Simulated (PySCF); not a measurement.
A mixed set of molecules. Theory: TDDFT B3LYP/def2-SVPD, vertical, gas phase, core orbitals frozen in the response in PySCF 2.14.0, density-fitted response routines. Geometries: GFN2-xTB; one conformer of each isolated species. Triplets are in the Tamm–Dancoff approximation. 'Strongest' means the level of largest summed f among the lowest 8 singlets; it needn't be the same kind of state in each.

Problem. Rank by computed energy of the strongest computed level, lowest first.
A. `CCSC(=O)C(F)(F)F`
B. `N#C[C@@H]1[C@H]2[C@H]3C[C@@H]1[C@@]23F`
C. `FC(F)(F)O[C@H]1CCS1`
D. `O=C(Cl)CC(=O)Cl`
E. `C=C[C@@H](Cl)[SiH2]OC`

Solution. A (5.36 eV), D (6.41 eV), C (6.82 eV), E (7.10 eV), B (7.72 eV).

```json
{"SMILES": "CCSC(=O)C(F)(F)F", "strongest (eV)": "5.36", "LUMO (eV)": "-2.01", "first f ≥ 0.01 (nm)": "231", "f (strongest)": "0.10", "S1 (eV)": "4.58", "S1 mainly": "H-1→L (98%)"}
{"SMILES": "O=C(Cl)CC(=O)Cl", "strongest (eV)": "6.41", "LUMO (eV)": "-2.58", "first f ≥ 0.01 (nm)": "196", "f (strongest)": "0.06", "S1 (eV)": "4.74", "S1 mainly": "H→L (89%)"}
{"SMILES": "FC(F)(F)O[C@H]1CCS1", "strongest (eV)": "6.82", "LUMO (eV)": "-0.71", "first f ≥ 0.01 (nm)": "203", "f (strongest)": "0.04", "S1 (eV)": "4.74", "S1 mainly": "H→L (98%)"}
{"SMILES": "C=C[C@@H](Cl)[SiH2]OC", "strongest (eV)": "7.10", "LUMO (eV)": "-0.68", "first f ≥ 0.01 (nm)": "209", "f (strongest)": "0.24", "S1 (eV)": "5.93", "S1 mainly": "H→L (68%)"}
{"SMILES": "N#C[C@@H]1[C@H]2[C@H]3C[C@@H]1[C@@]23F", "strongest (eV)": "7.72", "LUMO (eV)": "0.14", "first f ≥ 0.01 (nm)": "161", "f (strongest)": "0.01", "S1 (eV)": "6.81", "S1 mainly": "H→L (89%)"}
```

H and L stand for HOMO and LUMO.

- `CCSC(=O)C(F)(F)F`: S1 has the pattern of n→π* at C=O.
- `O=C(Cl)CC(=O)Cl`: Löwdin shares by element: HOMO oxygen 61%, chlorine 22% (atoms not listed hold the other 17%); LUMO carbon 41% or more, oxygen 33% (atoms not listed hold the other 26%).
- `FC(F)(F)O[C@H]1CCS1`: Löwdin shares by element: HOMO sulfur 71%, carbon 18% or more; LUMO sulfur 54%, carbon 31% or more.
- `C=C[C@@H](Cl)[SiH2]OC`: Löwdin shares by element: HOMO carbon 65% or more, chlorine 15% (atoms not listed hold the other 20%); LUMO carbon 56% or more, chlorine 18% (atoms not listed hold the other 26%).
- `N#C[C@@H]1[C@H]2[C@H]3C[C@@H]1[C@@]23F`: Löwdin shares by element: HOMO carbon 57% or more, fluorine 15% (atoms not listed hold the other 28%); LUMO carbon 38% or more, nitrogen 12% (atoms not listed hold the other 50%).

Time and hardware: 5 timed runs behind this (TDDFT B3LYP/def2-SVPD; inputs of 9 to 16 atoms) took 25 s to 2 min of wall time each (median 63 s), on one thread of various Arm Neoverse and Intel Xeon processors (where recorded). Some hosts were shared with other jobs, which can slow a run.
